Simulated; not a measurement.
`OB[CH2][AlH2]` + `N=C(N)O` → `N=C(O)[NH][AlH2]` + `CBO`  (ligand exchange at the Al–C bond)

Gas-phase electronic energies from the program, PBE0-D4/def2-TZVP geometries. CCSD(T)/CBS is the MP2 limit (def2-TZVPP, def2-QZVPP) plus CCSD(T) − MP2 in def2-TZVPP, frozen cores. Functionals use def2-TZVPP. B3LYP here is the variant with VWN-RPA as its local correlation; programs differ in this. Each species was taken in one conformer, which may not be the lowest.

```tsv
level	ΔE (kJ/mol)	difference from CCSD(T)/CBS
PBE-D4	-82.7	9.9
ωB97M-V	-89.1	3.5
B3LYP	-91.1	1.5
CCSD/def2-TZVPP	-93.9	-1.3
HF/def2-QZVPP	-98.8	-6.2
MP2/def2-QZVPP	-92.7	-0.1
SCS-MP2/def2-QZVPP	-94.8	-2.2
HF/CBS(def2)	-98.8	-6.2
MP2/CBS(def2)	-92.2	0.4
CCSD/CBS(def2)	-93.3	-0.7
CCSD(T)/CBS	-92.6	0
```

Largest T1 diagnostic among the species: 0.014.

In def2-TZVPP, CCSD(T) changes the Hartree–Fock value by +4.9 kJ/mol (the triples alone add +0.7 kJ/mol) and MP2 changes it by +5.2 kJ/mol.

CCSD(T)/CBS has its own doubt, a few kJ/mol and more with outer-core shells, so smaller differences from it don't rank the levels.

Wall-clock times of runs on species here (8 to 10 atoms): PBE-D4/def2-TZVPP single point (4 runs), 1.3 to 3.5 s each on 2 to 4 threads; PBE0-D4/def2-TZVP vibrational analysis (3 runs), 39 s to 2.6 min each on 2 threads. They ran on Arm Neoverse V1 or Arm Neoverse V2 (where recorded). Some hosts were shared with other jobs. The program was a development build.
